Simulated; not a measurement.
The numbers below are computed, except where a source is named.
Polarisability of the bohrium ion Bh3+, [Rn] 5f14 6d4, at imaginary frequency. Code: a radial shooting solver on a logarithmic mesh with Libxc functionals. Model: scalar-relativistic Kohn-Sham, LDA (Slater exchange, Perdew-Wang correlation), spin-polarised, spherical densities, finite nucleus; open shells are filled with parallel spins first (spin-orbit coupling, left out, can overturn this in heavy ions); Fermi nuclear charge, rms radius 5.97 fm (estimated from 0.836 A^(1/3) + 0.57 fm). Response by self-consistent Sternheimer equations with the Hartree and adiabatic LDA kernel, the relativistic mass of each level held fixed and spin-orbit coupling left out.

w (hartree),alpha1(iw) (bohr^3)
0.00266,10.63
0.0143,10.62
0.0360,10.59
0.0697,10.49
0.118,10.24
0.186,9.757
0.280,8.950
0.413,7.823
0.605,6.473
0.892,5.023
1.35,3.592
2.12,2.297
3.59,1.251
6.94,0.5191
17.5,0.1220

Static values: alpha1 = 10.63 bohr^3 (1.575 angstrom^3; uncoupled 16.67). C6 = 75.20, triple-dipole C9 = 524.6 atomic units. One-pole (London) frequency 4 C6 / (3 alpha1^2) = 0.888 hartree, against 1.183 for minus the highest occupied eigenvalue.

Run time: the run behind this took 1.7 s (wall time) on one thread (processor not recorded).
